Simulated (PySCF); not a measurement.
Removing an electron from `c1ccc([SiH]2C[SiH2]C2)nc1`

Species: C₇H₁₁NSi₂.
Z-matrix (Å and degrees, PBE0-D3(BJ)/def2-SVP geometry), rows numbered from 1:
```
C 
C   1  1.3907
C   2  1.3939  1  118.59
C   3  1.3998  2  119.21  1     0.10
Si  4  1.8901  3  124.87  2   178.85
C   5  1.9042  4  111.97  3   -12.91
Si  6  1.9057  5   86.91  4   -96.08
C   5  1.8994  4  109.75  3  -112.26
N   4  1.3443  3  121.77  2    -0.05
C   9  1.3274  4  118.76  3    -0.02
H   1  1.0922  2  121.36  3  -179.98
H   2  1.0931  1  120.72  3   179.95
H   3  1.0926  2  120.57  1   179.88
H   5  1.4955  4  109.52  3   118.15
H   6  1.1031  5  111.22  4   152.95
H   6  1.0994  5  119.59  4    26.07
H   7  1.4970  6  115.72  5  -135.25
H   7  1.4958  6  112.12  5    99.25
H   8  1.0988  5  116.80  4   -23.87
H   8  1.1028  5  112.10  4  -150.19
H  10  1.0966  1  120.14  2  -179.97
```

Level: B3LYP/def2-SVPD (PySCF). Frontier orbitals with their largest atomic shares (Löwdin; up to four atoms above 4 %):

```json
{"orbital": "HOMO−3", "ε (eV)": "-8.11", "main atoms": "C6 21 %, C8 17 %, Si5 13 %, Si7 11 %"}
{"orbital": "HOMO−2", "ε (eV)": "-7.70", "main atoms": "C6 14 %, C10 12 %, C3 11 %, C4 11 %"}
{"orbital": "HOMO−1", "ε (eV)": "-7.27", "main atoms": "C8 15 %, C1 11 %, C4 11 %, Si5 9 %"}
{"orbital": "HOMO", "ε (eV)": "-6.94", "main atoms": "?"}
{"orbital": "LUMO", "ε (eV)": "-1.36", "main atoms": "N9 20 %, C2 19 %, C4 16 %, C1 15 %"}
{"orbital": "LUMO+1", "ε (eV)": "-0.94", "main atoms": "C3 22 %, C10 22 %, C1 13 %, C4 11 %"}
{"orbital": "LUMO+2", "ε (eV)": "0.07", "main atoms": "Si7 20 %, Si5 13 %, C6 12 %, C8 8 %"}
```

Task: What vertical ionisation energy does ΔSCF give, and how far is −ε(HOMO) from it?

Result: ΔSCF: 8.71 eV (840 kJ/mol; threshold wavelength 142 nm); ⟨S²⟩ of the doublet left behind is 0.756, against 0.75 for a pure doublet. −ε(HOMO) is 6.94 eV, 1.77 eV below it. For the exact functional −ε(HOMO) would equal the first vertical ionisation energy; B3LYP (global hybrid, 20 % exact exchange) falls short of its own ΔSCF value by 20 %.

Task: On which atoms does the HOMO lie?

Result: N9 (pyridine-type nitrogen) 46 %, C4 (substituted aromatic carbon) 12 %, C10 (aromatic CH next to a ring nitrogen) 8 %, Si5 (SiH silicon) 7 %. The HOMO−1 lies 0.33 eV lower.

Task: And the vertical electron affinity, the fundamental gap, Mulliken's electronegativity and the hardness (with the factor ½)?

Result: EA = -0.37 eV by ΔSCF (−ε(LUMO) = 1.36 eV); a negative value means that the added electron isn't bound at this geometry and level, and the number then depends on the basis. IE − EA = 9.08 eV against an orbital gap of 5.58 eV; (IE + EA)/2 = 4.17 eV; (IE − EA)/2 = 4.54 eV.

Task: Shift the occupied levels rigidly so that −ε(HOMO) equals the ΔSCF value. What binding energies result?

Result: The shift is +1.77 eV: HOMO 8.71, HOMO−1 9.04, HOMO−2 9.47, HOMO−3 9.88 eV. A rigid shift is only a rough guide to the deeper ionisations.

Task: What kinetic energy would electrons from this vertical process carry with Lyman-α light (10.199 eV)?

Result: 10.20 − 8.71 = 1.49 eV.

Task: The lowest singlet excitation (vertical TDDFT, same level) lies at 4.36 eV. How far is it below IE − EA?

Result: IE − EA = 9.08 eV, so by 4.72 eV.

Task: With α = 138.4 au, estimate the like-pair dispersion coefficient by London's formula C6 = (3/4)α²I.

Result: I = 0.3199 Eh, so C6 ≈ 4590 au, a rough estimate.

One conformer (not necessarily the lowest) at the PBE0-D3(BJ)/def2-SVP geometry, without solvent, vibrations or thermal averaging.

Run time: the TDDFT B3LYP/def2-SVPD run behind this (21 atoms in its input) took 12 min of wall time on one thread of Arm Neoverse V2, with a peak memory of 1.3 GiB. The host was shared with other jobs, which can slow a run.
